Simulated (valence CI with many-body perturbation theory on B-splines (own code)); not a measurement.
## E1 line list for Rn⁵³⁺

Calculated by valence CI with perturbative core correlation (CI+MBPT): five valence electrons over a frozen Dirac-Fock core [Ar] 3d10, a basis of 11 s, 11 p, 10 d, 8 f, 5 g, 2 h functions for each j, with the one-electron correlation potential Σ1 (screened to all orders), the two-electron term Σ2, the three-electron term Σ3, Breit, model QED; selected single and double excitations, second order for the rest, scaled by the run's own slope (own B-spline code, finite nucleus).

No measured spectrum was set against this ion. As an estimate, large intervals hold to a few tenths of a per cent, small ones and those within an open d or f shell to about a per cent. Among the levels kept, up to 2100 cm⁻¹ of a level comes from second order outside the variational space, and about a tenth of that is noise between levels of different J, which matters for small intervals.

Lines 1 to 50 of 588 in falling wavelength, among levels below 861.17 eV, chosen from the strongest by gf and those to the six lowest levels. Wavelengths and rates use the calculated energies. Electric multipoles are in the length gauge with retardation, E1 and E2 with the static RPA response of the core. Weak lines are less certain than strong ones. Lines between different terms over intervals too small for the method are left out, as are lines whose strength nearly cancels. Where a level lies close to another of its J and parity, the split of strength between their lines is uncertain. The highest levels of a list are the least certain.

Levels are named by their leading jj configuration (3d3/2^4 stands for four electrons in 3d with j = 3/2), which in mixed levels can hold well under half, so a name can repeat and another be missing. Letters in brackets count levels of one name in rising energy.

| λ vac (nm) | Upper | Lower | A (s⁻¹) | S (a.u.) |
| --- | --- | --- | --- | --- |
| 11.78 | (4s 4p1/2^2 4d3/2^2) J=5/2 | (4s^2 4p1/2 4d3/2^2) J=3/2 | 1.11e+10 | 5.38e-02 |
| 11.34 | (4s 4p1/2 4p3/2^2 4d3/2) J=7/2 [a] | (4s^2 4p3/2^2 4d3/2) J=5/2 | 7.81e+09 | 4.50e-02 |
| 11.21 | (4s 4p1/2^2 4p3/2 4d3/2) J=7/2 | (4s^2 4p1/2 4p3/2 4d3/2) J=5/2 [b] | 1.15e+10 | 6.36e-02 |
| 10.96 | (4s 4p1/2^2 4d3/2 4d5/2) J=9/2 | (4s^2 4p1/2 4d3/2 4d5/2) J=7/2 [b] | 1.06e+10 | 6.85e-02 |
| 10.57 | (4s 4p1/2 4p3/2^2 4d3/2) J=9/2 | (4s^2 4p3/2^2 4d3/2) J=7/2 | 1.66e+10 | 9.68e-02 |
| 10.42 | (4s 4p1/2^2 4d3/2 4d5/2) J=7/2 [b] | (4s^2 4p1/2 4d3/2 4d5/2) J=7/2 [b] | 7.32e+09 | 3.27e-02 |
| 10.38 | (4s 4p1/2^2 4p3/2 4f5/2) J=7/2 [a] | (4s^2 4p1/2 4p3/2 4f5/2) J=5/2 [b] | 8.48e+09 | 3.75e-02 |
| 10.37 | (4s 4p1/2^2 4d3/2^2) J=1/2 | (4s^2 4p1/2 4d3/2^2) J=1/2 | 3.41e+10 | 3.75e-02 |
| 10.30 | (4s 4p1/2^2 4p3/2 4d5/2) J=9/2 | (4s^2 4p1/2 4p3/2 4d5/2) J=9/2 | 1.32e+10 | 7.09e-02 |
| 10.19 | (4s 4p1/2^2 4p3/2 4d5/2) J=7/2 [a] | (4s^2 4p1/2 4p3/2 4d5/2) J=7/2 [b] | 8.25e+09 | 3.44e-02 |
| 10.15 | (4s 4p1/2^2 4p3/2 4f7/2) J=11/2 | (4s^2 4p1/2 4p3/2 4f7/2) J=11/2 | 1.47e+10 | 9.12e-02 |
| 10.10 | (4s 4p1/2 4p3/2^2 4d3/2) J=5/2 [c] | (4s^2 4p3/2^2 4d3/2) J=3/2 [b] | 1.45e+10 | 4.44e-02 |
| 10.10 | (4s 4p1/2^2 4p3/2 4d5/2) J=7/2 [a] | (4s^2 4p1/2 4p3/2 4d5/2) J=5/2 [b] | 1.19e+10 | 4.86e-02 |
| 9.959 | (4s 4p1/2^2 4p3/2^2) J=5/2 | (4s^2 4p1/2 4p3/2^2) J=5/2 | 1.50e+10 | 4.38e-02 |
| 9.906 | (4s 4p1/2^2 4p3/2 4f7/2) J=9/2 [a] | (4s^2 4p1/2 4p3/2 4f5/2) J=7/2 [b] | 1.81e+10 | 8.69e-02 |
| 9.893 | (4s 4p1/2^2 4p3/2 4f7/2) J=9/2 [a] | (4s^2 4p1/2 4p3/2 4f7/2) J=9/2 [b] | 1.33e+10 | 6.34e-02 |
| 9.867 | (4s 4p1/2 4p3/2^2 4d5/2) J=11/2 | (4s^2 4p3/2^2 4d5/2) J=9/2 | 2.29e+10 | 1.30e-01 |
| 9.847 | (4s 4p1/2^2 4d3/2^2) J=3/2 | (4s^2 4p1/2 4d3/2^2) J=5/2 | 3.06e+10 | 5.77e-02 |
| 9.829 | (4s 4p1/2^2 4d5/2^2) J=9/2 | (4s^2 4p1/2 4d5/2^2) J=7/2 | 2.49e+10 | 1.17e-01 |
| 9.806 | (4s 4p1/2^2 4p3/2 4f5/2) J=9/2 | (4s^2 4p1/2 4p3/2 4f7/2) J=7/2 [a] | 1.73e+10 | 8.06e-02 |
| 9.795 | (4s 4p1/2^2 4d5/2^2) J=9/2 | (4s^2 4p1/2 4d5/2^2) J=9/2 | 1.58e+10 | 7.32e-02 |
| 9.776 | (4s 4p1/2^2 4p3/2 4f7/2) J=7/2 [a] | (4s^2 4p1/2 4p3/2 4f7/2) J=5/2 [a] | 1.26e+10 | 4.64e-02 |
| 9.767 | (4s 4p1/2^2 4p3/2 4f5/2) J=9/2 | (4s^2 4p1/2 4p3/2 4f5/2) J=9/2 | 1.64e+10 | 7.54e-02 |
| 9.749 | (4s 4p1/2^2 4d3/2 4d5/2) J=7/2 [a] | (4s^2 4p1/2 4d3/2 4d5/2) J=5/2 [a] | 1.11e+10 | 4.07e-02 |
| 9.746 | (4s 4p1/2^2 4p3/2 4f7/2) J=11/2 | (4s^2 4p1/2 4p3/2 4f7/2) J=9/2 [a] | 2.43e+10 | 1.33e-01 |
| 9.684 | (4s 4p1/2^2 4p3/2 4d5/2) J=9/2 | (4s^2 4p1/2 4p3/2 4d5/2) J=7/2 [a] | 2.56e+10 | 1.15e-01 |
| 9.654 | (4s 4p1/2 4p3/2^2 4d5/2) J=9/2 [b] | (4s^2 4p3/2^2 4d5/2) J=7/2 | 2.37e+10 | 1.05e-01 |
| 9.648 | (4s 4p1/2 4p3/2^2 4d5/2) J=7/2 [e] | (4s^2 4p3/2^2 4d5/2) J=5/2 [b] | 2.41e+10 | 8.54e-02 |
| 9.620 | (4s 4p1/2^2 4p3/2 4d3/2) J=7/2 | (4s^2 4p1/2 4p3/2 4d3/2) J=7/2 | 1.84e+10 | 6.46e-02 |
| 9.616 | (4s 4p1/2 4p3/2^2 4d3/2) J=7/2 [b] | (4s^2 4p3/2^2 4d3/2) J=5/2 | 8.49e+09 | 2.98e-02 |
| 9.598 | (4s 4p1/2^2 4p3/2 4d3/2) J=5/2 [a] | (4s^2 4p1/2 4p3/2 4d3/2) J=5/2 [a] | 1.85e+10 | 4.84e-02 |
| 9.589 | (4s 4p1/2^2 4p3/2 4d5/2) J=5/2 [a] | (4s^2 4p1/2 4p3/2 4d5/2) J=5/2 [a] | 1.95e+10 | 5.09e-02 |
| 9.589 | (4s 4p1/2^2 4d3/2 4d5/2) J=7/2 [a] | (4s^2 4p1/2 4d3/2 4d5/2) J=7/2 [a] | 1.96e+10 | 6.83e-02 |
| 9.563 | (4s 4p1/2^2 4d3/2 4d5/2) J=5/2 [a] | (4s^2 4p1/2 4d3/2 4d5/2) J=5/2 [a] | 1.73e+10 | 4.47e-02 |
| 9.531 | (4s 4p1/2^2 4p3/2 4f5/2) J=7/2 [a] | (4s^2 4p1/2 4p3/2 4f5/2) J=7/2 [a] | 1.59e+10 | 5.42e-02 |
| 9.522 | (4s 4p1/2^2 4p3/2 4d3/2) J=5/2 [b] | (4s^2 4p1/2 4p3/2 4d3/2) J=5/2 [b] | 1.18e+10 | 3.00e-02 |
| 9.519 | (4s 4p1/2^2 4p3/2 4f7/2) J=3/2 | (4s^2 4p1/2 4p3/2 4f7/2) J=5/2 [b] | 2.99e+10 | 5.09e-02 |
| 9.469 | (4s 4p1/2^2 4d5/2^2) J=5/2 | (4s^2 4p1/2 4d5/2^2) J=3/2 | 2.56e+10 | 6.45e-02 |
| 9.467 | (4s 4p1/2^2 4p3/2 4f5/2) J=7/2 [a] | (4s^2 4p1/2 4p3/2 4f5/2) J=5/2 [a] | 1.25e+10 | 4.19e-02 |
| 9.452 | (4s 4p1/2^2 4p3/2^2) J=5/2 | (4s^2 4p1/2 4p3/2^2) J=3/2 | 2.18e+10 | 5.44e-02 |
| 9.449 | (4s 4p1/2^2 4d5/2^2) J=5/2 | (4s^2 4p1/2 4d5/2^2) J=5/2 | 2.09e+10 | 5.22e-02 |
| 9.449 | (4p1/2^2 4p3/2^3) J=3/2 | (4s 4p1/2 4p3/2^3) J=3/2 [b] | 2.20e+10 | 3.66e-02 |
| 9.441 | (4s 4p1/2^2 4p3/2 4d5/2) J=7/2 [b] | (4s^2 4p1/2 4p3/2 4d5/2) J=5/2 [b] | 1.14e+10 | 3.78e-02 |
| 9.439 | (4s 4p1/2^2 4d3/2 4d5/2) J=9/2 | (4s^2 4p1/2 4d3/2 4d5/2) J=9/2 | 2.11e+10 | 8.76e-02 |
| 9.409 | (4s 4p1/2^2 4d3/2 4d5/2) J=5/2 [a] | (4s^2 4p1/2 4d3/2 4d5/2) J=7/2 [a] | 1.42e+10 | 3.49e-02 |
| 9.404 | (4s 4p1/2^2 4p3/2 4d5/2) J=5/2 [a] | (4s^2 4p1/2 4p3/2 4d5/2) J=3/2 [a] | 2.51e+10 | 6.18e-02 |
| 9.400 | (4s 4p1/2^2 4d5/2^2) J=1/2 | (4s^2 4p1/2 4d5/2^2) J=1/2 | 5.25e+10 | 4.30e-02 |
| 9.376 | (4s 4p1/2 4p3/2^3) J=5/2 | (4s^2 4p3/2^3) J=3/2 | 2.49e+10 | 6.07e-02 |
| 9.363 | (4s 4p1/2^2 4d3/2^2) J=5/2 | (4s^2 4p1/2 4d3/2^2) J=5/2 | 2.64e+10 | 6.41e-02 |
| 9.362 | (4s 4p1/2^2 4p3/2 4f7/2) J=5/2 [a] | (4s^2 4p1/2 4p3/2 4f7/2) J=7/2 [b] | 1.69e+10 | 4.11e-02 |

The run behind this took 7.1 min of wall time on one thread of Intel Xeon Platinum 8259CL (Skylake/Cascade Lake). The host was shared with other jobs, which can slow a run.
